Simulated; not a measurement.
Species: Th+. Configuration: [Rn] 6d1 7s2. Calculated with a radial shooting solver on a logarithmic mesh with Libxc functionals: Dirac Kohn-Sham, PBE, spin-unpolarised, spherical densities, point nucleus; open shells are shared between the two j in proportion to 2j + 1; speed of light set to 171.295 atomic units (1.25 times the physical value, a model run). Some entries of the table are withheld. Estimate them.

orbital  occ.  eigenvalue (eV)  <r> (bohr)
1s1/2       2              (1)     0.01515
2s1/2       2        -18719.35     0.06303
2p1/2       2        -18061.43     0.05205
2p3/2       4        -16124.00     0.05811
3s1/2       2        -4694.155      0.1612
3p1/2       2        -4386.846      0.1522
3p3/2       4        -3946.140      0.1630
3d3/2       4        -3422.298      0.1410
3d5/2       6        -3320.040      0.1443
4s1/2       2        -1180.590      0.3489
4p1/2       2        -1041.856      0.3482
4p3/2       4        -928.8934      0.3699
4d3/2       4        -692.5271      0.3676
4d5/2       6        -668.8431      0.3745
4f5/2       6        -352.9458      0.3659
4f7/2       8        -346.6746      0.3694
5s1/2       2        -265.2065      0.7320
5p1/2       2        -212.5372         (2)
5p3/2       4        -186.6155         (3)
5d3/2       4              (4)         (5)
5d5/2       6              (6)         (7)
6s1/2       2         -48.9806       1.607
6p1/2       2         -33.8198       1.792
6p3/2       4         -29.3556       1.920
6d3/2     0.4         -10.4815       2.735
6d5/2     0.6         -10.0506       2.804
7s1/2       2          -9.5816       3.881

Answer. 
(1) 1s1/2 eigenvalue (eV): -103939.3
(2) 5p1/2 <r> (bohr): 0.7648
(3) 5p3/2 <r> (bohr): 0.8120
(4) 5d3/2 eigenvalue (eV): -103.9746
(5) 5d3/2 <r> (bohr): 0.9152
(6) 5d5/2 eigenvalue (eV): -99.5990
(7) 5d5/2 <r> (bohr): 0.9328

The run behind this needed 0.28 s of wall time on one thread of Arm Neoverse N1. The host was shared, so the time is rough.
